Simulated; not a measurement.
Reaction (substitution at a C–C bond): `CC(Br)(Br)Br` + `BC(O)O` → `BC(O)OC` + `BrC(Br)Br`

Program: an electronic-structure code. Geometries: PBE0-D4/def2-TZVP. ΔE: electronic, gas phase. CBS: MP2 limit from def2 TZ/QZ plus the TZ coupled-cluster correction, frozen cores. DFT in def2-TZVPP. For Br outer-core shells are correlated without core-valence functions, which leaves a few kJ/mol of doubt a bond. Scalar relativity is left out up to krypton. One conformer a species, not always the lowest. Close contacts that the SMILES don't draw, and that count in the energies: O···B 1.66 Å in `BC(O)O`; O···B 1.65 Å in `BC(O)OC`.

Is it downhill or uphill in electronic energy at CCSD(T)/CBS, and by how much? (Best estimate.)

The program gave: Uphill: ΔE = +14.0 kcal/mol.

What do these levels give: BLYP-D4, revPBE, r2SCANh, r2SCAN0, HF/def2-SVP, CCSD(T)/def2-TZVPP? (Estimate.)

The program gave: BLYP-D4 10.5, revPBE 10.0, r2SCANh 12.3, r2SCAN0 12.4, HF/def2-SVP 9.1, CCSD(T)/def2-TZVPP 13.0 kcal/mol.

Largest T1 diagnostic among the species: 0.013.

At CCSD(T), def2-SVP lies −0.8 kcal/mol from the extrapolated value and def2-TZVPP −1.0 kcal/mol. From BLYP to BHLYP (50 % exact exchange), in def2-TZVPP and without D4, ΔE moves by +1.3 kcal/mol. Leaving LDA and LC-ωPBE aside and taking each functional with its dispersion term where it has one, the values, not all of them listed here, spread over 3.0 kcal/mol, from BLYP-D4 to PBE-QIDH. LDA lies +2.2 kcal/mol from PBE without D4.

Wall-clock times of runs on species here (5 to 12 atoms): BLYP-D4/def2-TZVPP single point (4 runs), 2 to 7 s each on 2 to 4 threads; PBE0-D4/def2-TZVP vibrational analysis (4 runs), 96 s to 2.4 min each on 2 to 4 threads, plus one NVIDIA H100 GPU for one of the runs. They ran on AMD EPYC 7R13 or Arm Neoverse V1 (where recorded). Some hosts and some GPUs were shared with other jobs. The program was a development build.
